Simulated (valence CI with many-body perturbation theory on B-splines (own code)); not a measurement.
**Missing levels of Mc XXXIV**

Level of theory: valence CI with perturbative core correlation (CI+MBPT): four valence electrons over a frozen Dirac-Fock core [Xe] 4f14 5d10, radial functions for each j: 8 s, 8 p, 9 d, 9 f, 6 g, 3 h, 2 i, with the one-electron correlation potential Σ1 (screened to all orders), the two-electron term Σ2, the three-electron term Σ3, Breit, model QED; selected single and double excitations, second order for the rest, scaled by the run's own slope (own B-spline code, finite nucleus).

The last digits are not significant, and no measured levels were compared; by estimate large intervals hold to a few tenths of a per cent, small ones and those within an open d or f shell to about a per cent. Core correlation moves these levels by up to 15000 cm⁻¹, and in measured spectra 5 to 20 % of such shifts remained as error; rates that hang on mixing are uncertain with them. The start configuration was taken from a lighter ion of the sequence.

| Level | E (cm⁻¹) |
| --- | --- |
| (5f5/2^4) J=4 | 0.0 |
| (5f5/2^4) J=2 | ? |
| (5f5/2^4) J=0 | 68282 |
| (5f5/2^3 5f7/2) J=5 [a] | 68776 |
| (5f5/2^3 5f7/2) J=4 [a] | 81750 |
| (5f5/2^3 5f7/2) J=1 [a] | ? |
| (5f5/2^3 5f7/2) J=6 [a] | 89611 |
| (5f5/2^3 5f7/2) J=3 [a] | 92953 |
| (5f5/2^3 5f7/2) J=2 [a] | ? |
| (5f5/2^3 5f7/2) J=7 | 93949 |
| (5f5/2^3 5f7/2) J=3 [b] | 96274 |
| (5f5/2^3 5f7/2) J=8 | 96930 |
| (5f5/2^3 5f7/2) J=2 [b] | ? |
| (5f5/2^3 5f7/2) J=5 [b] | 111790 |
| (5f5/2^3 5f7/2) J=4 [b] | ? |
| (5f5/2^3 6s) J=4 | 124840 |
| (5f5/2^3 5f7/2) J=1 [b] | 132270 |
| (5f5/2^3 6s) J=5 | 138140 |
| (5f5/2^3 5f7/2) J=4 [c] | 142000 |
| (5f5/2^3 5f7/2) J=6 [b] | ? |

Levels are named by their leading jj configuration (3d3/2^4 stands for four electrons in 3d with j = 3/2), which in mixed levels can hold well under half, so a name can repeat and another be missing. Letters in brackets count levels of one name in rising energy.

**Question.** The levels stand in rising order. What does the calculation give for the missing energies?

**Answer.** (5f5/2^4) J=2 21348; (5f5/2^3 5f7/2) J=1 [a] 85632; (5f5/2^3 5f7/2) J=2 [a] 93814; (5f5/2^3 5f7/2) J=2 [b] 102940; (5f5/2^3 5f7/2) J=4 [b] 123460; (5f5/2^3 5f7/2) J=6 [b] 145880.

The calculation behind this took 7.1 min (wall time) on one thread of Intel Xeon at 2.3 GHz. The host was shared with other jobs.
